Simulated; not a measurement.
Input (RPA@PBE/cc-pV(Q+d)Z):
A basis named .json is the Basis Set Exchange file of that set.

Input:
```yaml
crystal:
  periodic: [false, false, false]
  atoms:
    - {symbol: C, position_ang: [2.78888566, 0.48231125, 0.39324675]}
    - {symbol: Si, position_ang: [1.50854292, -0.76972163, -0.16359609]}
    - {symbol: O, position_ang: [0.01556748, -0.11455949, 0.05674580]}
    - {symbol: Si, position_ang: [-1.60354047, -0.24445378, -0.19971758]}
    - {symbol: C, position_ang: [-2.42912655, 1.33293096, 0.34602111]}
    - {symbol: H, position_ang: [3.79659488, 0.10231433, 0.21425151]}
    - {symbol: H, position_ang: [2.66616590, 1.41502097, -0.16518981]}
    - {symbol: H, position_ang: [2.68863370, 0.70387214, 1.45656481]}
    - {symbol: H, position_ang: [1.68398831, -1.08746926, -1.61514627]}
    - {symbol: H, position_ang: [-2.12728572, -1.39887770, 0.57089675]}
    - {symbol: H, position_ang: [-1.85151410, -0.49113212, -1.64222083]}
    - {symbol: H, position_ang: [-3.50937925, 1.27259402, 0.19248272]}
    - {symbol: H, position_ang: [-2.05317536, 2.18678928, -0.22084462]}
    - {symbol: H, position_ang: [-2.24715735, 1.52036665, 1.40602377]}
basis:
  gaussian:
    orbitals: cc-pV_Q+d_Z.json
hamiltonian:
  xc: pbe
magnetization: {spin_polarized: true, initial_magnetization: 1}
correlation: {method: rpa, electrons: outside_noble_gas}
```

End of the output:

```
integrals: 4.67 GiB planned
3301 factors; integrals over basis functions are off by at most 1.1e-3 eV
0.70 GiB of the device are held for the grids
6.57 GiB of device memory are held for the factors and their scratch space
mean field: 7.04 GiB planned
mean field evaluation 1: about -19991.5407 eV, gradient 7.4e1 eV
mean field evaluation 2: about -19991.5343 eV, gradient 7.4e1 eV
mean field evaluation 4: about -20008.4247 eV, gradient 3.7e1 eV
mean field evaluation 8: about -20013.8586 eV, gradient 3.0e-1 eV
mean field evaluation 16: about -20013.8586 eV, gradient 1.9e-4 eV
mean field evaluation 32: about -19969.1918 eV, gradient 6.9e1 eV
mean field -20013.85859110 eV, -735.4957373423 hartree, gradient 2.1e-6 eV, S^2 0.751783; 0 other end points of the search recorded, 0 dependent functions left out
13 core orbitals not correlated
reference -19968.59997588 eV, -733.8325139104 hartree; 16, 15 occupied and 534, 535 virtual orbitals, 3301 factors
Total energy: -20010.20809618 eV, -735.3615841283 hartree
```
